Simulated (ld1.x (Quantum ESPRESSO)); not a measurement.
# Before and after: RRKJ potential for protactinium

- Element: Pa
- Generator: ld1.x (Quantum ESPRESSO) 7.5
- Type: norm-conserving RRKJ (Kleinman–Bylander form)
- Functional: PBE
- Relativity: scalar-relativistic
- Frozen core: [Xe] 4f14 5d10 6s2
- Valence charge: 11
- Reference configuration: 5f3 6p6 6d0 7s2 7p0
- Partial waves: 6p (bound): rc 3.20 bohr; 6d (bound, empty): rc 3.20 bohr; 5f (bound): rc 1.30 bohr; 7s (bound): rc 3.20 bohr
- Local potential: the s channel
- Core correction: a·sin(br)/r model core inside 1.25 bohr
- rho0: 0.01

Change: wave 5f (bound): rc 1.30 bohr becomes 5f (bound): rc 1.20 bohr.

Cutoffs: the cutoffs (Ry, on a coarse ladder) from which the occupation-weighted sum of valence levels, in a spherical-Bessel basis at the reference potential, stays within 10 and 1 mRy of its value at 400 Ry; they do not see the model core or the augmentation charge, which bear on the density cutoff. Errors are all-electron minus pseudo energies relative to the spin-unpolarised reference configuration.

Problem. How do hardness, ghosts and transferability respond?

Solution. The potential gets harder (90 Ry and 100 Ry → 100 Ry and 110 Ry); the errors of the 7 common tests hardly move; neither file shows a bound ghost. A smaller radius makes the pseudo-wave follow the all-electron one further in, where it bends more sharply, so more plane waves are needed.

| quantity | base | changed |
| --- | --- | --- |
| cutoff, loose | 90 Ry | 100 Ry |
| cutoff, tight | 100 Ry | 110 Ry |
| loose cutoff by channel (10 mRy a level) | p 8 Ry, f 80 Ry, s 6 Ry | p 8 Ry, f 90 Ry, s 6 Ry |
| bound ghosts | none | none |
| error for 5f2 6p6 6d1 7s2 7p0, meV [ΔE -0.80 eV] | -133 | -135 |
| error for 5f2 6p6 6d1 7s1 7p0, meV [ΔE 5.79 eV] | -91 | -93 |
| error for 5f2 6p6 6d1 7s0 7p0, meV [ΔE 17.62 eV] | -76 | -78 |
| error for 5f2 6p6 6d1 7s0 7p2, meV [ΔE 5.56 eV] | -685 | -687 |
| error for 5f2 6p6 6d1 7s1 7p1, meV [ΔE 2.29 eV] | -354 | -356 |
| error for 5f2 6p5 6d1 7s2 7p0, meV [ΔE 25.87 eV] | -634 | -636 |
| error for 5f3 6p6 6d1 7s0 7p0, meV [ΔE 7.88 eV] | -39 | -39 |
| s: phases at 3.52 bohr within 0.05 rad from the reference energy up to (Ry; the scan ends near 5) | 1.0 | 1.0 |
| p: phases at 3.52 bohr within 0.05 rad from the reference energy up to (Ry; the scan ends near 5) | -0.3 | -0.3 |
| d: phases at 3.52 bohr within 0.05 rad from the reference energy up to (Ry; the scan ends near 5) | 1.3 | 1.3 |
| f: phases at 3.52 bohr within 0.05 rad from the reference energy up to (Ry; the scan ends near 5) | 0.3 | 0.3 |

Run times: two timed runs behind this took 2.8 s of wall time each, on one thread (processor not recorded).
